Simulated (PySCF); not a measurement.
# Spin-Hamiltonian simulation

Molecule: SMILES [NH2][Cu]<-[n]1ccccc1, C5H7CuN2.

Geometry:
| atom | x (Å) | y (Å) | z (Å) |
| --- | --- | --- | --- |
| Cu1 | -0.119 | -0.020 | -2.145 |
| N2 | -0.072 | -0.002 | -0.239 |
| C3 | 0.011 | 1.155 | 0.439 |
| C4 | 0.073 | 1.207 | 1.826 |
| C5 | 0.048 | 0.016 | 2.548 |
| C6 | -0.041 | -1.184 | 1.846 |
| C7 | -0.098 | -1.149 | 0.459 |
| H8 | 0.028 | 2.067 | -0.162 |
| H9 | 0.140 | 2.175 | 2.327 |
| H10 | 0.097 | 0.023 | 3.639 |
| H11 | -0.066 | -2.145 | 2.364 |
| H12 | -0.168 | -2.069 | -0.126 |
| N13 | -0.258 | -0.035 | -3.957 |
| H14 | 0.233 | 0.749 | -4.391 |
| H15 | 0.159 | -0.865 | -4.383 |

How the numbers were obtained: NMR shieldings at B3LYP/pcSseg-1 (pcSseg-2 on Cu)/GIAO, structure optimised with PBE0-D3(BJ)/def2-SVP, PBE/pcJ-1 (pcSseg-1 on Cu) coupling constants (spin–dipole term only in couplings to heteroatoms), in PySCF 2.14.0 with density-fitted response routines (averaged over atoms made equivalent by symmetry, fast rotation or ring inversion, one conformer, non-relativistic, no solvent).

Scale: TMS for ¹H (σ = 31.38 ppm) (reference shieldings calculated alike).

Shifts (ppm): H8/H12 8.50, H9/H11 7.21, H10 7.55.
Couplings (Hz): H8–H9, H11–H12: 5.9; H8–H10, H10–H12: 1.5; H8–H11, H9–H12: 0.7; H9–H10, H10–H11: 7.9; H9–H11: 1.4.

The 5-spin Hamiltonian (Zeeman plus full scalar coupling among like nuclei) was diagonalised exactly; lines are Lorentzian, 0.4 Hz wide, and the maxima above 3 % are listed with the tallest set to 100.

**Question.** Give the ¹H peak list of this spin system at 60 MHz.

**Answer.** 
Hz from δ = 0 (height): 515.1 (18), 514.1 (59), 512.6 (100), 511.9 (47), 511.7 (47), 509.4 (44), 507.8 (73), 506.8 (69), 506.1 (79), 463.7 (7), 462.1 (15), 460.5 (8), 457.7 (11), 454.8 (28), 454.5 (32), 454.1 (46), 451.5 (16), 448.5 (36), 446.8 (62), 445.1 (28), 439.2 (71), 438.4 (53), 437.5 (75), 433.7 (60), 432.7 (57), 432.5 (52), 432.1 (58), 431.4 (36), 430.0 (23), 429.5 (20), 426.4 (23), 425.7 (25), 424.5 (21), 423.7 (19)

**Question.** And at 400 MHz?

**Answer.** 
```json
{"Hz": "3404.1", "ppm": "8.510", "height": "63"}
{"Hz": "3402.6", "ppm": "8.507", "height": "100"}
{"Hz": "3401.4", "ppm": "8.503", "height": "36"}
{"Hz": "3398.9", "ppm": "8.497", "height": "38"}
{"Hz": "3397.5", "ppm": "8.494", "height": "76"}
{"Hz": "3397.2", "ppm": "8.493", "height": "74"}
{"Hz": "3396.0", "ppm": "8.490", "height": "77"}
{"Hz": "3029.6", "ppm": "7.574", "height": "12"}
{"Hz": "3028.1", "ppm": "7.570", "height": "24"}
{"Hz": "3026.6", "ppm": "7.567", "height": "12"}
{"Hz": "3022.0", "ppm": "7.555", "height": "16"}
{"Hz": "3021.5", "ppm": "7.554", "height": "17"}
{"Hz": "3020.2", "ppm": "7.551", "height": "49"}
{"Hz": "3019.0", "ppm": "7.547", "height": "17"}
{"Hz": "3018.5", "ppm": "7.546", "height": "16"}
{"Hz": "3013.9", "ppm": "7.535", "height": "16"}
{"Hz": "3012.4", "ppm": "7.531", "height": "30"}
{"Hz": "3010.8", "ppm": "7.527", "height": "15"}
{"Hz": "2891.2", "ppm": "7.228", "height": "63"}
{"Hz": "2889.9", "ppm": "7.225", "height": "39"}
{"Hz": "2885.8", "ppm": "7.215", "height": "39"}
{"Hz": "2884.5", "ppm": "7.211", "height": "64"}
{"Hz": "2883.3", "ppm": "7.208", "height": "60"}
{"Hz": "2881.9", "ppm": "7.205", "height": "33"}
{"Hz": "2878.0", "ppm": "7.195", "height": "32"}
{"Hz": "2876.6", "ppm": "7.191", "height": "57"}
```

**Question.** Among coupled protons with different shifts, which pair is furthest from first order, and how does the field change that?

**Answer.** H9 and H10: Δν/J is about 2.6 at 60 MHz (strongly coupled) and 17.2 at 400 MHz (close to first order). J in Hz doesn't depend on the field, while Δν in Hz grows in proportion to it. The system also holds chemically equivalent protons that couple differently to a partner (AA′BB′ or AA′XX′ type), and that part stays second order at any field.

The OH or NH signal is concentration- and solvent-dependent in practice; the value given is the gas-phase one.

Wall-clock times with 15 atoms in the input: B3LYP/pcSseg-1 Cu:pcSseg-2 NMR shielding, 45 s; PBE/pcJ-1 Cu:pcSseg-1 indirect spin-spin coupling, 1.8 min. They ran on one thread of Arm Neoverse V1. The times give a sense of scale, and aren't a controlled comparison. The hosts were shared, so the times are rough.
